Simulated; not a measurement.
Reaction (ligand exchange at a B–C bond): `BC(=O)CO` + `[SiH3][GaH][SH]` → `B[S][GaH][SiH3]` + `O=CCO`

Program: an electronic-structure code. Geometries: PBE0-D4/def2-TZVP. ΔE: electronic, gas phase. CBS: MP2 limit from def2 TZ/QZ plus the TZ coupled-cluster correction, frozen cores. Functionals use def2-TZVPP. For Ga outer-core shells are correlated without core-valence functions, which leaves a few kJ/mol of doubt a bond. Scalar relativity is left out up to krypton. Each species was taken in one conformer, which may not be the lowest. Close contacts that the SMILES don't draw, and that count in the energies: O···B 1.73 Å in `BC(=O)CO`.

**Question.** Is it downhill or uphill in electronic energy at CCSD(T)/CBS, and by how much? (Best estimate.)

**Answer.** The program gave: Downhill: ΔE = -0.83 eV.

**Question.** What do these levels give: LDA (SPW92), PBE-D4, RPA@PBE/def2-TZVPP, MP2/def2-SVP, CCSD/def2-SVP, SCS-MP2/def2-TZVPP? (Estimate.)

**Answer.** The calculation gave: LDA (SPW92) -0.62, PBE-D4 -0.75, RPA@PBE/def2-TZVPP -0.77, MP2/def2-SVP -0.81, CCSD/def2-SVP -0.80, SCS-MP2/def2-TZVPP -0.84 eV.

Largest T1 diagnostic among the species: 0.014.

At CCSD(T), def2-SVP lies +0.05 eV from the extrapolated value and def2-TZVPP +0.01 eV. Leaving LDA and LC-ωPBE aside and taking each functional with its dispersion term where it has one, the values, not all of them listed here, spread over 0.14 eV, from BHLYP-D4 to PBE-D4. LDA lies +0.11 eV from PBE without D4.

Wall-clock times of runs on species here (8 to 10 atoms): PBE-D4/def2-TZVPP single point (4 runs), 1.9 to 5.5 s each on 2 threads; PBE0-D4/def2-TZVP vibrational analysis (4 runs), 69 s to 3.2 min each on 2 threads, plus one NVIDIA H100 GPU for one of the runs. They ran on various AMD EPYC, Arm Neoverse and Intel Xeon processors. The hosts and some GPUs were shared with other jobs. The program was a development build.
